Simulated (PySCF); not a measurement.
Electron correlation in Ca⁻ (calcium, charge -1)

[Ar] 3d1 4s2, 2D determinant. All numbers are calculated (PySCF 2.14, the spin-free X2C one-electron Hamiltonian (Gaussian nucleus), in aug-cc-pwCVTZ-X2C with one added diffuse shell each of s, p, d, f type (10s9p7d4f, 100 functions)). Frozen: [Ar]; 3 electrons correlated.

```tsv
level	correlation energy (mhartree)
CCSD	-29.70
(T)	-0.26
CCSD(T)	-29.96
```

Diagnostics: T1 = 0.036, D1 = 0.0819, largest double amplitude 0.066.

The configuration of this anion was assumed by filling the next shell in order. It is not the known or likely ground configuration (Ca⁻, Sr⁻ and Ba⁻, for instance, bind a p electron), so these values are not the electron affinity of the element. T1 exceeds 0.03, a sign that the reference determinant is poor.

Cost of the coupled-cluster step: about 25 core-seconds, for 3 correlated electrons.
